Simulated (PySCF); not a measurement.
Calculation: TPSSh-D3(BJ)/def2-TZVP // B3LYP-D3(BJ)/def2-SVP in PySCF. Gas-phase values, no solvent. One relaxed conformer stands for a flexible species; it need not be the lowest. Excitations are Tamm–Dancoff values on a coarser integration grid. The basis has no diffuse functions, so Rydberg states are missing or too high.

Reference species (SMILES): `c1c(-c2ncccn2)cccc1` (C–C–C–N torsion 180°) (neutral, multiplicity 1).

| Item | Result |
|---|---|
| HOMO–LUMO gap | 4.38 eV |
| T1 excitation (TDA) | 3.30 eV |

Changed species: `c1cccc(c1)-c1ccccc1` (C–C–C–C torsion 37°) (parent ring; the reference has 2 ring CH replaced by N).

Give the shifts of the HOMO–LUMO gap and T1 excitation (TDA).

the HOMO–LUMO gap rises by 0.28 eV, to 4.66 eV; the T1 excitation (TDA) goes up by 0.19 eV, to 3.49 eV.
